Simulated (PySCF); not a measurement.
(F3Sn)2NMe, CH₃F₆NSn₂.
Bonds: Sn1–F2, Sn1–F3, Sn1–F4, Sn1–N5, N5–C6, N5–Sn7, Sn7–F8, Sn7–F9, Sn7–F10. Hydrogens: H11, H12, H13 on C6.

The closed-shell ground state was solved at several levels (PySCF, density fitting, gas phase). Isolated species at its PBE0-D3(BJ)/def2-SVP geometry, gas phase. Atoms past krypton carry effective core potentials; spin–orbit coupling is left out.

| level | basis functions | total energy (Eh) | HOMO (eV) | LUMO (eV) | gap (eV) | dipole (D) |
| --- | --- | --- | --- | --- | --- | --- |
| PBE0/pcSseg-1 (def2-TZVP on Sn) | 251 | -1121.8154 | -8.78 | -4.04 | 4.74 | 4.66 |
| KT2/pcSseg-1 (def2-TZVP on Sn) | 251 | -1134.2222 | -7.39 | -5.06 | 2.33 | 4.42 |

Question: What might CAM-B3LYP/def2-SVPD (266 basis functions) give for the same quantities?

Answer: Total energy -1121.7847 Eh, HOMO -10.34 eV, LUMO -3.15 eV, gap 7.19 eV, dipole 4.70 D.

Question: Over all these levels, which gives the widest orbital gap and which the narrowest?

Answer: CAM-B3LYP/def2-SVPD (range-separated hybrid) has the widest, 7.19 eV, and KT2/pcSseg-1 (def2-TZVP on Sn) (GGA) the narrowest, 2.33 eV. Functional and basis both differ between the two, so the spread mixes both effects.

Question: How far do the dipole and the HOMO energy spread over the levels?

Answer: The dipole runs from 4.42 to 4.70 D (mean 4.59 D) and the HOMO from -10.34 to -7.39 eV.

Wall times with 13 atoms in the input: PBE0/pcSseg-1 Sn:def2-TZVP NMR shielding, 62 s; KT2/pcSseg-1 Sn:def2-TZVP NMR shielding, 66 s; TDDFT CAM-B3LYP/def2-SVPD, 3.8 min. They ran on one thread of Arm Neoverse V2. The times give a sense of scale, and aren't a controlled comparison. The hosts were shared with other jobs.
